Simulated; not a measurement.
Reactions of C$_{2}$H$_{9}$AlGe, SMILES `[AlH2][CH2][CH2][GeH3]`.

Isolated molecules relaxed with PBE0-D4/def2-TZVP; ΔE leaves out vibrations. CBS: MP2 limit from def2 TZ/QZ plus the TZ coupled-cluster correction, frozen cores. This one scheme is used for every species. Functionals use def2-TZVPP. Triplets are unrestricted, without spin–orbit coupling. Elements past krypton have def2 core potentials. For Ge, I, Te outer-core shells are correlated without core-valence functions, which leaves a few kJ/mol of doubt a bond. Scalar relativity is left out up to krypton. Each species was taken in one conformer, which may not be the lowest. Close contacts that the SMILES don't draw, and that count in the energies: Al···N 2.27 Å in `BNC[CH2][AlH2]`.

```json
{"reaction": "`[AlH2][CH2][CH2][GeH3]` → `[AlH2][CH2][GeH3]` + `[CH2]` (triplet)", "r2SCAN-D4 (eV)": "3.93", "PBE0-D4 (eV)": "4.16", "CCSD(T)/CBS(def2) (eV)": "4.18"}
{"reaction": "`[AlH2][CH2][CH2][GeH3]` + BH₃ → `B[CH2][GeH3]` + `[CH3][AlH2]`", "r2SCAN-D4 (eV)": "-1.07", "PBE0-D4 (eV)": "-1.02", "CCSD(T)/CBS(def2) (eV)": "-0.96"}
{"reaction": "`[AlH2][CH2][CH2][GeH3]` + `[Cl][Al]([Cl])[I]` → `[Cl][Al]([Cl])[GeH3]` + `[AlH2][CH2]CI`", "r2SCAN-D4 (eV)": "1.25", "PBE0-D4 (eV)": "1.23", "CCSD(T)/CBS(def2) (eV)": "1.30"}
{"reaction": "`[AlH2][CH2][CH2][GeH3]` + `ClB(Cl)I` → `Cl[B](Cl)[GeH3]` + `[AlH2][CH2]CI`", "r2SCAN-D4 (eV)": "0.72", "PBE0-D4 (eV)": "0.73", "CCSD(T)/CBS(def2) (eV)": "0.72"}
{"reaction": "`[AlH2][CH2][CH2][GeH3]` + `C[Si](O)(F)Cl` → `C[Si](F)(Cl)[O][AlH2]` + `C[CH2][GeH3]`", "r2SCAN-D4 (eV)": "-1.87", "PBE0-D4 (eV)": "-1.78", "CCSD(T)/CBS(def2) (eV)": "-1.89"}
{"reaction": "`[AlH2][CH2][CH2][GeH3]` + `OC(F)(F)F` → `FC(F)(F)[O][GeH3]` + `C[CH2][AlH2]`", "r2SCAN-D4 (eV)": "-0.55", "PBE0-D4 (eV)": "-0.47", "CCSD(T)/CBS(def2) (eV)": "-0.49"}
{"reaction": "`[AlH2][CH2][CH2][GeH3]` + `BN` → `BNC[CH2][AlH2]` + GeH₄", "r2SCAN-D4 (eV)": "0.15", "PBE0-D4 (eV)": "0.16", "CCSD(T)/CBS(def2) (eV)": "0.23"}
{"reaction": "`[AlH2][CH2][CH2][GeH3]` + `C#C[TeH]` → `C#[C][GeH3]` + `[AlH2][CH2]C[TeH]`", "r2SCAN-D4 (eV)": "-0.29", "PBE0-D4 (eV)": "-0.28", "CCSD(T)/CBS(def2) (eV)": "-0.31"}
{"reaction": "`[AlH2][CH2][CH2][GeH3]` + H₂O → `O[CH2][GeH3]` + `[CH3][AlH2]`", "r2SCAN-D4 (eV)": "0.44", "PBE0-D4 (eV)": "0.48", "CCSD(T)/CBS(def2) (eV)": "0.55"}
{"reaction": "`[AlH2][CH2][CH2][GeH3]` + `CCO` → `CC[O][AlH2]` + `C[CH2][GeH3]`", "r2SCAN-D4 (eV)": "-1.63", "PBE0-D4 (eV)": "-1.53", "CCSD(T)/CBS(def2) (eV)": "-1.60"}
```

Largest T1 diagnostic: 0.013, for `Cl[B](Cl)[GeH3]`.

Wall times of runs on species here (3 to 14 atoms): PBE0-D4/def2-TZVPP single point (27 runs), 0.2 to 6 s each; r2SCAN-D4/def2-TZVPP single point (27 runs), 0.45 to 8 s each; PBE0-D4/def2-TZVP relaxation (27 runs), 0.8 s to 4.5 min each; CCSD(T)/def2-TZVPP single point (27 runs), 0.3 s to 7 min each; PBE0-D4/def2-TZVP vibrational analysis (23 runs), 0.8 s to 3.8 min each. They ran on 2 to 4 threads of various AMD EPYC and Arm Neoverse processors (where recorded). Some hosts were shared, and the program was a development build.
